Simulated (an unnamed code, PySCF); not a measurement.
## Pb(CH3)3F in two programs

Pb(CH3)3F (singlet), relaxed with PySCF 2.14.0, RKS TPSS, Pb def2-SVP with ECP60, C def2-SVP, H def2-SVP, F def2-SVP; non-relativistic Hamiltonian with scalar-relativistic core potentials where named; density fitting; no spin-orbit coupling:

```xyz
14

Pb    0.1754   -0.1754    0.1799
C     1.3415    1.3855    1.3405
H     1.9005    1.9920    0.6117
H     0.6186    2.0087    1.8886
H     2.0303    0.8835    2.0383
C    -1.3855   -1.3415    1.3405
H    -1.9920   -1.9005    0.6117
H    -0.8835   -2.0303    2.0383
H    -2.0087   -0.6186    1.8886
C     1.3403   -1.3403   -1.3804
H     0.9779   -0.9779   -2.3549
H     2.4149   -1.1323   -1.2622
H     1.1323   -2.4149   -1.2622
F    -1.0186    1.0186   -1.0347
```

There the HOMO–LUMO gap is 4.85 eV. 

The same geometry by the unnamed code (PBE, PAW, a periodic box with 9 Å of vacuum):

| spin-orbit coupling | gap (eV) | largest force component (eV/Å) |
| --- | --- | --- |
| without | 4.52 | 0.22 |

**Question.** What does the run with spin-orbit coupling give?

**Answer.** gap (eV): 4.42, largest force component (eV/Å): 0.22. It took 38 s on 2 threads of Intel(R) Xeon(R) Platinum 8175M CPU @ 2.50GHz (Skylake/Cascade Lake), on a shared host, peak memory 3.1 GiB.

The spin-orbit runs use fully relativistic datasets of their own, so changes of a few hundredths of an eV needn't come from the coupling.

No frequency check is given that shows the relaxed geometry to be a minimum.

The two programs differ in functional, so their gaps don't test each other.
